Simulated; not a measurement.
Reactions of B$_{2}$H$_{4}$O, SMILES `BOB`.

Gas-phase electronic energies from the program, PBE0-D4/def2-TZVP geometries. CCSD(T)/CBS adds triple-zeta CCSD(T) − MP2 to the extrapolated MP2 energy (def2 sets, frozen cores). This one scheme is used for every species. Double bonds are as drawn, so ΔE can hold a change between cis and trans. For Ge outer-core shells are correlated without core-valence functions, which leaves a few kJ/mol of doubt a bond. Scalar relativity is left out up to krypton. Each species was taken in one conformer, which may not be the lowest.

Task: Order these by ΔE at CCSD(T)/CBS, lowest first. (Estimate.)
A. `BOB` + `N=C(CN)CF` → `BC(=N)CF` + `BOCN`
B. `BOB` + `C=C(O)[SiH3]` → `BOC(=C)[SiH3]` + `BO`
C. `BOB` + `C=NC` → `B/C=N/C` + `BO`
D. `BOB` + `C=CCF` → `B/C=C/CF` + `BO`
E. `BOB` + `C[SiH2]N[SiH3]` → `BN([SiH3])[SiH2]C` + `BO`
F. `BOB` + `C[SiH2]C[SiH2]Cl` → `BC[SiH2]Cl` + `BO[SiH2]C`
G. `BOB` + `N#C[SiH2]N[SiH3]` → `B[SiH2]N[SiH3]` + `BOC#N`
H. `BOB` + `FC[CH](Cl)[GeH3]` → `B[CH](Cl)[GeH3]` + `BOCF`

Result: B (-34.1 kJ/mol), E (-20.6 kJ/mol), F (+9.0 kJ/mol), D (+80.0 kJ/mol), C (+102.9 kJ/mol), H (+115.6 kJ/mol), A (+156.9 kJ/mol), G (+292.8 kJ/mol).

Largest T1 diagnostic: 0.016, for `BOC#N`.

Wall-clock times of runs on species here: PBE0-D4/def2-TZVP vibrational analysis (16 runs), 13 s to 3.1 min each. They ran on 2 to 4 threads of various AMD EPYC, Arm Neoverse and Intel Xeon processors (where recorded), plus one NVIDIA H100 GPU for one of the runs. Some shared hosts and GPUs; development build.
